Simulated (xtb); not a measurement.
C$_{3}$H$_{10}$Si, triplet, at the geometry of the source list (a higher spin typed on purpose: for a closed-shell molecule this is an excited state); xtb with GFN2-xTB with ALPB(water).

This input is right and runs as meant.

Input for xtb:
```
$ xtb mol.xyz --gfn 2 --chrg 0 --uhf 2 --alpb water --json

# file mol.xyz
14

Si     0.06090000     0.22490000     0.46560000
C     -0.93200000     1.38420000    -0.67160000
C      1.76960000    -0.11080000    -0.30300000
C     -0.87690000    -1.41820000     0.67490000
H      0.23360000     0.86220000     1.78490000
H     -1.08030000     0.94810000    -1.65580000
H     -1.91320000     1.59710000    -0.25810000
H     -0.42270000     2.33340000    -0.80880000
H      2.36230000    -0.76890000     0.32530000
H      1.68360000    -0.58130000    -1.27870000
H      2.33130000     0.80940000    -0.43310000
H     -1.02380000    -1.91880000    -0.27830000
H     -1.85700000    -1.25970000     1.11460000
H     -0.33550000    -2.10170000     1.32220000
```

It converges to -12.96872 Eh.

Edit:
```diff
-$ xtb mol.xyz --gfn 2 --chrg 0 --uhf 2 --alpb water --json
+$ xtb mol.xyz --gfn 2 --chrg 0 --uhf 3 --alpb water --json
```

### Question
What happens when this is run?

### Answer
--uhf was given the multiplicity, not the number of unpaired electrons. The program accepts it and gives the same energy as the correct input, -12.96872 Eh, so here the slip does no harm.

Edit:
```diff
-$ xtb mol.xyz --gfn 2 --chrg 0 --uhf 2 --alpb water --json
+$ xtb mol.xyz --gfn 2 --chrg 1 --uhf 2 --alpb water --json
```

### Question
What happens when this is run?

### Answer
The charge was typed as 1. The run ends without an error, but with the wrong result: -12.81468 Eh against -12.96872 Eh for the correct input (96.7 kcal/mol). Signs: gap 6.88 eV in place of 0.00 eV; gradient norm 0.035 Eh/bohr in place of 0.118 Eh/bohr.

Edit:
```diff
-Si     0.06090000     0.22490000     0.46560000
-C     -0.93200000     1.38420000    -0.67160000
-C      1.76960000    -0.11080000    -0.30300000
-C     -0.87690000    -1.41820000     0.67490000
-H      0.23360000     0.86220000     1.78490000
-H     -1.08030000     0.94810000    -1.65580000
-H     -1.91320000     1.59710000    -0.25810000
-H     -0.42270000     2.33340000    -0.80880000
-H      2.36230000    -0.76890000     0.32530000
-H      1.68360000    -0.58130000    -1.27870000
-H      2.33130000     0.80940000    -0.43310000
-H     -1.02380000    -1.91880000    -0.27830000
-H     -1.85700000    -1.25970000     1.11460000
-H     -0.33550000    -2.10170000     1.32220000
+Si    0.11508432    0.42499941    0.87985648
+C    -1.76122475    2.61575890   -1.26914007
+C     3.34405935   -0.20938165   -0.57258702
+C    -1.65710084   -2.68000959    1.27537616
+H     0.44144002    1.62932186    3.37297216
+H    -2.04147113    1.79164934   -3.12900852
+H    -3.61542402    3.01808159   -0.48773831
+H    -0.79878723    4.40948694   -1.52841049
+H     4.46410002   -1.45301042    0.61472791
+H     3.18154290   -1.09849780   -2.41639280
+H     4.40551851    1.52954433   -0.81844038
+H    -1.93470161   -3.62600649   -0.52591078
+H    -3.50922141   -2.38048800    2.10628874
+H    -0.63400311   -3.97163740    2.49859588
```

### Question
Predict the outcome of the edited job.

### Answer
Coordinates in bohr were typed where the program reads ångström. The run ends without an error, but with the wrong result: -11.69950 Eh against -12.96872 Eh for the correct input (796.4 kcal/mol). Signs: gap 0.35 eV in place of 0.00 eV; gradient norm 0.181 Eh/bohr in place of 0.118 Eh/bohr.

Edit:
```diff
-$ xtb mol.xyz --gfn 2 --chrg 0 --uhf 2 --alpb water --json
+$ xtb mol.xyz --gfn 2 --chrg 0 --uhf 2 --alpb thhf --json
```

### Question
Predict the outcome of the edited job.

### Answer
The solvent name is misspelt. The program stops before any SCF cycle: `-1- solv_model_loadInternalParam: solvent: 'thhf' is not parametrized`.
